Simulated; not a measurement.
Consider the substitution at a C–Si bond: `C[SiH](S)CCl` + `C[O][SnH]([SH])[Cl]` → `C[O][SnH]([Cl])[S]C` + `S[SiH2]CCl`.

Isolated molecules relaxed with PBE0-D4/def2-TZVP; ΔE leaves out vibrations. CBS: MP2 limit from def2 TZ/QZ plus the TZ coupled-cluster correction, frozen cores. DFT in def2-TZVPP. Elements past krypton have def2 core potentials. For Sn outer-core shells are correlated without core-valence functions, which leaves a few kJ/mol of doubt a bond. Each species was taken in one conformer, which may not be the lowest.

`C[SiH](S)CCl`:

Z-matrix (Å, degrees):
```
C
Si 1 1.864
H 1 1.092 2 111.1
H 1 1.092 2 110.6 3 -120.1
H 1 1.093 2 110.6 3 120.4
S 2 2.135 1 107.1 3 59.3
C 2 1.886 1 110.5 3 -60.3
H 2 1.486 1 111.3 3 -179.1
H 6 1.345 2 93.6 1 -174.4
Cl 7 1.786 2 110.0 1 179.7
H 7 1.090 2 111.8 1 60.3
H 7 1.092 2 111.4 1 -61.6
```

`C[O][SnH]([SH])[Cl]`:

Cartesian coordinates in Å:
```
C 1.282 1.030 0.339
O -0.073 1.067 0.728
Sn -1.289 -0.366 0.225
S -1.190 -0.752 -2.127
Cl -0.470 -2.309 1.209
H 1.825 0.216 0.835
H 1.400 0.918 -0.746
H 1.739 1.977 0.636
H -2.803 0.060 0.848
H -0.421 -1.841 -1.947
```

`C[O][SnH]([Cl])[S]C`:

```xyz
13

C    -0.329   -1.675   -1.963
O    -1.040   -1.794   -0.749
Sn   -0.973   -0.377    0.581
Cl   -1.735    1.593   -0.420
S     1.313   -0.016    1.136
C     1.294    1.751    1.564
H    -0.419   -2.625   -2.495
H    -0.742   -0.883   -2.600
H     0.737   -1.470   -1.805
H    -2.067   -0.816    1.801
H     0.841    2.344    0.771
H     0.780    1.929    2.507
H     2.340    2.039    1.672
```

`S[SiH2]CCl`:

```xyz
9

S    -1.304   -1.759   -0.787
Si   -0.684   -0.089    0.397
C     1.103    0.372    0.038
Cl    1.537    1.756    1.081
H    -1.351   -1.066   -1.937
H    -0.801   -0.540    1.803
H    -1.540    1.094    0.141
H     1.254    0.677   -0.998
H     1.787   -0.446    0.262
```

```tsv
level	ΔE (kJ/mol)
ωB97X-V	64.3
SCS-MP2/def2-TZVPP	62.8
```

Task: What does CCSD(T)/CBS give? (Best estimate.)

Result: Computed: +63.8 kJ/mol. The listed levels differ from it by 0.5, -1.0 kJ/mol.

Largest T1 diagnostic among the species: 0.013.

In def2-TZVPP, CCSD(T) changes the Hartree–Fock value by +5.3 kJ/mol (the triples alone add −0.4 kJ/mol) and MP2 changes it by +6.9 kJ/mol. From PBE to PBE0 (25 % exact exchange), in def2-TZVPP and without D4, ΔE moves by +3.1 kJ/mol.

CCSD(T)/CBS has its own doubt, a few kJ/mol and more with outer-core shells, so smaller differences from it don't rank the levels.

Wall times of runs on species here (9 to 13 atoms): PBE0-D4/def2-TZVPP single point (4 runs), 2.8 to 3.8 s each on 2 to 4 threads, plus one NVIDIA H100 GPU for one of the runs; wB97X-V/def2-TZVPP single point (4 runs), 4 to 9.5 s each on 2 to 4 threads, plus one NVIDIA H100 GPU for one of the runs; PBE0-D4/def2-TZVP relaxation (4 runs), 26 to 43 s each on 2 to 4 threads, plus one NVIDIA H100 GPU for one of the runs; CCSD(T)/def2-TZVPP single point (4 runs), 8 s to 3.4 min each on 2 to 4 threads, plus one NVIDIA H100 GPU for one of the runs; PBE0-D4/def2-TZVP vibrational analysis (2 runs), 2.1 to 2.4 min each on 2 to 4 threads. They ran on various AMD EPYC, Arm Neoverse and Intel Xeon processors (where recorded). Some hosts and some GPUs were shared, so the times are rough. The program was a development build.
